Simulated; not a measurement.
Consider the ligand exchange at a Ga–I bond: `[F][GaH][I]` + `C[SeH]` → `C[Se][GaH][F]` + HI.

Program: an electronic-structure code. Geometries: PBE0-D4/def2-TZVP. ΔE: electronic, gas phase. CBS: MP2 limit from def2 TZ/QZ plus the TZ coupled-cluster correction, frozen cores. Functionals use def2-TZVPP. B3LYP here is the variant with VWN-RPA as its local correlation; programs differ in this. Elements past krypton have def2 core potentials. For Ga, I, Se outer-core shells are correlated without core-valence functions, which leaves a few kJ/mol of doubt a bond. Scalar relativity is left out up to krypton. Each species was taken in one conformer, which may not be the lowest.

`[F][GaH][I]`:

Cartesian coordinates in Å:
```
F 0.879 0.519 1.438
Ga 0.017 0.217 -0.052
I -0.642 -2.134 -0.371
H -0.254 1.398 -1.014
```

`C[SeH]`:

Z-matrix (Å, degrees):
```
C
Se 1 1.949
H 1 1.088 2 110.6
H 1 1.087 2 110.6 3 -123.3
H 1 1.089 2 106.0 3 118.4
H 2 1.468 1 95.4 3 61.7
```

`C[Se][GaH][F]`:

Cartesian coordinates in Å:
```
C 0.246 -1.399 -0.120
Se -0.115 -0.263 1.442
Ga -0.328 1.741 0.346
F -0.111 1.585 -1.398
H 1.217 -1.867 0.025
H 0.247 -0.798 -1.025
H -0.533 -2.156 -0.170
H -0.624 3.158 0.900
```

HI:

```xyz
2

I    -0.773    0.219    0.046
H     0.773   -0.219   -0.046
```

| level | ΔE (kcal/mol) |
| --- | --- |
| B3LYP-D4 | 5.1 |
| BHLYP-D4 | 6.2 |

(1) What does CCSD(T)/CBS give? (An estimate is asked.)

Largest T1 diagnostic among the species: 0.012.

## Answers

(1) The calculation gave: +5.3 kcal/mol. The listed levels differ from it by -0.2, 0.9 kcal/mol.

In def2-TZVPP, CCSD(T) changes the Hartree–Fock value by −4.0 kcal/mol (the triples alone add −0.5 kcal/mol) and MP2 changes it by −3.2 kcal/mol. Leaving LDA and LC-ωPBE aside and taking each functional with its dispersion term where it has one, the values, not all of them listed here, spread over 2.1 kcal/mol, from BLYP-D4 to PBE-QIDH. LDA lies −1.7 kcal/mol from PBE without D4.

CCSD(T)/CBS has its own doubt, a few kJ/mol and more with outer-core shells, so smaller differences from it don't rank the levels.

Wall times of runs on species here (2 to 8 atoms): BLYP-D4/def2-TZVPP single point (4 runs), 0.3 to 2.1 s each on 2 to 4 threads; PBE0-D4/def2-TZVPP single point (4 runs), 0.35 to 3.6 s each on 2 to 4 threads; B3LYP-D4/def2-TZVPP single point (4 runs), 0.4 to 4.9 s each on 2 to 4 threads; LC-wPBE/def2-TZVPP single point, 2.9 s on 4 threads; CCSD(T)/def2-TZVPP single point (4 runs), 0.8 s to 2.9 min each on 2 to 4 threads; PBE0-D4/def2-TZVP vibrational analysis (4 runs), 3.6 s to 2.2 min each on 2 to 4 threads. The processor wasn't recorded. The program was a development build.
